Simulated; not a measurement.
Bk61+, 36 electrons, occupied as [Kr] (the NIST ground configuration). Method: Dirac Kohn-Sham, exchange-only PBE, spin-unpolarised, spherical densities, finite nucleus; Fermi nuclear charge, rms radius 5.82 fm (estimated from 0.836 A^(1/3) + 0.57 fm); computed with a radial shooting solver on a logarithmic mesh with Libxc functionals.

Radial electron density D(r) = 4 pi r^2 rho(r):

| r (bohr) | D(r) (e/bohr) |
|---|---|
| 0.001054 | 32.78 |
| 0.001188 | 37.91 |
| 0.00134 | 43.68 |
| 0.001499 | 49.68 |
| 0.00169 | 56.77 |
| 0.001905 | 64.56 |
| 0.002148 | 73.02 |
| 0.002422 | 82.07 |
| 0.002731 | 91.62 |
| 0.003055 | 100.8 |
| 0.003444 | 110.8 |
| 0.003883 | 120.7 |
| 0.004378 | 130.0 |
| 0.004936 | 138.5 |
| 0.005566 | 145.6 |
| 0.006225 | 150.8 |
| 0.007019 | 154.3 |
| 0.007914 | 155.6 |
| 0.008923 | 154.6 |
| 0.01006 | 151.6 |
| 0.01125 | 147.5 |
| 0.01269 | 142.5 |
| 0.01431 | 138.2 |
| 0.01613 | 135.8 |
| 0.01819 | 136.6 |
| 0.0205 | 141.3 |
| 0.02293 | 149.3 |
| 0.02586 | 160.6 |
| 0.02916 | 172.7 |
| 0.03287 | 182.7 |
| 0.03706 | 187.5 |
| 0.04179 | 185.2 |
| 0.04674 | 176.6 |
| 0.0527 | 163.0 |
| 0.05942 | 149.5 |
| 0.067 | 141.6 |
| 0.07554 | 142.7 |
| 0.08449 | 151.5 |
| 0.09526 | 164.1 |
| 0.1074 | 171.5 |
| 0.1211 | 166.1 |
| 0.1365 | 145.8 |
| 0.154 | 115.8 |
| 0.1722 | 87.72 |
| 0.1942 | 65.88 |
| 0.2189 | 54.99 |
| 0.2468 | 50.72 |
| 0.2783 | 46.06 |
| 0.3138 | 37.06 |
| 0.3509 | 25.79 |
| 0.3957 | 14.32 |
| 0.4461 | 6.334 |
| 0.503 | 2.186 |
| 0.5672 | 0.5741 |
| 0.6395 | 0.1114 |
| 0.7153 | 0.01784 |
| 0.8064 | 0.001752 |
| 0.9093 | 0.0001139 |

D(r) has 3 maxima, at r = 0.00798, 0.0380, 0.109 bohr, and minima at 0.0167, 0.0703 bohr, inside which lie 2.09, 10.82 electrons.

Run time: the calculation behind this took 0.09 s (wall time) on one thread (processor not recorded).
